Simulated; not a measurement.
Reactions of BH₄SbTe, SMILES `[BH2][SbH][TeH]`.

Computed with an electronic-structure code on PBE0-D4/def2-TZVP structures; ΔE is electronic, products minus reactants. CBS: MP2 limit from def2 TZ/QZ plus the TZ coupled-cluster correction, frozen cores. This one scheme is used for every species. Functionals use def2-TZVPP. B3LYP here is the variant with VWN-RPA as its local correlation; programs differ in this. Elements past krypton have def2 core potentials. For Ga, Ge, Sb, Te outer-core shells are correlated without core-valence functions, which leaves a few kJ/mol of doubt a bond. Scalar relativity is left out up to krypton. Each species was taken in one conformer, which may not be the lowest.

| reaction | PBE0-D4 (kJ/mol) | HF/CBS(def2) (kJ/mol) | B3LYP-D4 (kJ/mol) |
| --- | --- | --- | --- |
| `[BH2][SbH][TeH]` + `CB(C)O` → `BCB(C)O` + `[SbH2][TeH]` | -4 | -5 | -6 |
| `[BH2][SbH][TeH]` + `C[NH][GeH3]` → `B[N](C)[GeH3]` + `[SbH2][TeH]` | -142 | -140 | -149 |
| `[BH2][SbH][TeH]` + `C=C[NH][GeH3]` → `B[N]([GeH3])C=C` + `[SbH2][TeH]` | -129 | -126 | -136 |
| `[BH2][SbH][TeH]` + `[OH][GeH2][F]` → `[SbH2][TeH]` + `B[O][GeH2][F]` | -120 | -141 | -131 |
| `[BH2][SbH][TeH]` + H₂O → `BO` + `[SbH2][TeH]` | -127 | -145 | -137 |
| `[BH2][SbH][TeH]` + `[SiH3][GaH][SH]` → `B[S][GaH][SiH3]` + `[SbH2][TeH]` | -71 | -67 | -73 |
| `[BH2][SbH][TeH]` + `C=CCN[SiH3]` → `BN([SiH3])CC=C` + `[SbH2][TeH]` | -130 | -126 | -137 |

(1) Give the CCSD(T)/CBS values in the same order. (Estimate.)

Largest T1 diagnostic: 0.014, for `B[S][GaH][SiH3]`.

Results:

(1) The program gave: 1, -140, -132, -120, -121, -66, -129 kJ/mol.

Wall times of runs on species here (3 to 16 atoms): PBE0-D4/def2-TZVPP single point (16 runs), 0.2 to 9 s each on 2 to 4 threads, plus one NVIDIA H100 GPU for one of the runs; PBE0-D4/def2-TZVP vibrational analysis (15 runs), 0.8 s to 4.2 min each on 2 to 4 threads, plus one NVIDIA H100 GPU for 2 of the runs. They ran on various AMD EPYC, Arm Neoverse and Intel Xeon processors (where recorded). Some hosts and some GPUs were shared, so the times are rough. The program was a development build.
